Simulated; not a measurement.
Values are calculated unless marked as measured or tabulated.
Hs16+, configuration [Rn] 5f6. Level of theory: scalar-relativistic Kohn-Sham, LDA (Slater exchange, VWN5 correlation), spin-polarised, spherical densities, point nucleus; open shells are filled with parallel spins first (spin-orbit coupling, left out, can overturn this in heavy ions) (a radial shooting solver on a logarithmic mesh with Libxc functionals).

Local quantities along the radius. ELF = 1/(1 + alpha^2) is the electron localisation function; alpha = (tau - tau_W)/tau_unif compares the Pauli kinetic energy density with that of the uniform gas (summed over spins). tau is taken from the large components.

```
   r/bohr * ELF (the largest magnitude, 1, reaches the edge; | marks zero)
0.0006217 |                                                      *
0.0008225 |                                                      *
 0.001097 |                                                      *
 0.001463 |                                                      *
 0.001952 |                                                      *
 0.002582 |                                                      *
 0.003444 |                                                      *
 0.004593 |                                                     *
 0.006078 |                                                   *
 0.008106 |                                           *
  0.01081 |                          *
  0.01442 |                 *
  0.01908 |                        *
  0.02545 |                                     *
  0.03394 |                                        *
  0.04491 |                             *
   0.0599 |                  *
  0.07989 |                               *
   0.1066 |                                     *
    0.141 |                    *
    0.188 |                         *
   0.2508 |                                      *
   0.3318 |                       *
   0.4426 |                      *
   0.5903 |                                 *
   0.7873 |                        *
    1.042 |                               *
    1.389 |                                *
    1.853 |       *
    2.452 *
```

On this mesh the ELF has minima near r = 0.014, 0.060, 0.16, 0.38, 0.79 bohr, which separate the shells, and maxima near 0.029 (0.75), 0.11 (0.69), 0.25 (0.71), 0.59 (0.62), 1.2 (0.64).

Self-consistent cycle (total energy in hartree, residual of the potential): 1: -42330.23389, 8e+01; 2: -42463.50114, 4e+01; 3: -42517.28996, 2e+00; 4: -42516.54385, 3e+00; 5: -42516.71201, 2e-01; 6: -42516.70974, 4e-02; 7: -42516.71065, 9e-03; 8: -42516.71092, 3e-04; 9: -42516.71092, 1e-04; 10: -42516.71093, 2e-06; 11: -42516.71093, 6e-07; 12: -42516.71093, 5e-07; 13: -42516.71093, 4e-08; 14: -42516.71093, 2e-09.

Run time: the calculation behind this took 0.51 s of wall time on one thread (processor not recorded).
